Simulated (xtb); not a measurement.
ClZn (SMILES [Cl][Zn]), doublet, from a rough starting geometry (GFN-xTB shapes and energies of metal compounds can be far from the true ones) (the spin is typed, not shown lowest).

Input for xtb:
```
$ xtb mol.xyz --gfn 2 --uhf 1 --opt vtight --json

# file mol.xyz
2

Zn    -0.65989070    -0.69603187    -0.58821617
Cl     0.66817177     0.66340272     0.60723532
```

Task: What does this run give for the dipole moment, total energy at the end of the optimisation?

Result: 
| Quantity | Value |
|---|---|
| dipole moment | 2.27 D |
| total energy at the end of the optimisation | -5.1067 Eh |
